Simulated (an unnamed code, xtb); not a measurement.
One start relaxed at several levels (xtb for GFN2-xTB, else the unnamed code in def2-TZVP; the unnamed code runs unrestricted): Al(Et)2 (intended: SMILES C[CH2][Al][CH2]C), torsions set: C2-Al1-C9-C10 = 60 deg, C9-Al1-C2-C3 = 120 deg.

```xyz
15

Al    -1.0102     0.3357    -0.1171
C      0.6852     1.3668    -0.5682
C      0.8146     1.8267    -2.0286
H      1.6000     0.8250    -0.2875
H      0.6738     2.2622     0.0829
H     -0.0773     2.3673    -2.3430
H      0.9329     0.9686    -2.6890
H      1.6754     2.4804    -2.1664
C     -1.1638    -1.5655     0.6035
C     -0.4341    -1.6591     1.9568
H     -0.7393    -2.3148    -0.0830
H     -2.2144    -1.8654     0.7432
H     -0.8571    -0.9472     2.6688
H      0.6252    -1.4205     1.8402
H     -0.5108    -2.6599     2.3873
```
Charge 0, spin multiplicity 2.

Bonds are judged by distance (1.2 times the sum of covalent radii, 1.32 for bridging hydrogen, 1.5 where pieces are held stiffly; atoms across a flat four-ring of two O, N, S or halogen bridges, and doubly bridged s-block atoms, are not joined).

The multiplicity alone is fixed; the levels may sit in different spatial states.

| level | first stationary point | lowering from it (kcal/mol) | final structure | point group | Al–C bonds (Å) | C–C bonds (Å) | C–H bonds (Å) | lowest mode (cm⁻¹) | rough cost (core-s, shared machine) |
|---|---|---|---|---|---|---|---|---|---|
| GFN2-xTB | minimum | 0.0 | same bonds | C1 | 2.035 to 2.037 | 1.536 to 1.538 | 1.089 to 1.103 | 25 | - |
| PBE | minimum | 0.0 | same bonds | C1 | 1.999 to 2.002 | 1.533 to 1.537 | 1.101 to 1.108 | 25 | 1000 |
| PBE0 | minimum | 0.0 | same bonds | C1 | ? | ? | ? | 31 | 2000 |

**Question.** Estimate the withheld PBE0 entries.

**Answer.** 
- PBE0, Al–C bonds (Å): 1.983 to 1.985
- PBE0, C–C bonds (Å): 1.525 to 1.529
- PBE0, C–H bonds (Å): 1.093 to 1.100

GFN2-xTB: This xTB method has no spin polarisation; the multiplicity only sets the occupations.
PBE, PBE0: At the end point <S²> = 0.75.
